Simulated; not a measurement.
Q: Name a neutral molecule of C, Cl, F, S, Si and H with size of the dipole moment (ωB97M-V/def2-TZVPP) between 1.15 and 1.45 D and HOMO energy (PBE0/def2-TZVPP) between -7.00 and -6.70 eV (PBE0-D4/def2-TZVP geometry).

A: `CC(=S)[SiH](F)Cl` (1.21 D, -6.81 eV). Other molecules can fit too; these were computed, each in one conformer that needn't be the lowest.

Wall times of runs on this molecule (10 atoms): PBE0-D4/def2-TZVPP single point, 14 s; PBE0-D4/def2-TZVP vibrational analysis, 8 min. They ran on 4 threads (processor not recorded). The program was a development build.
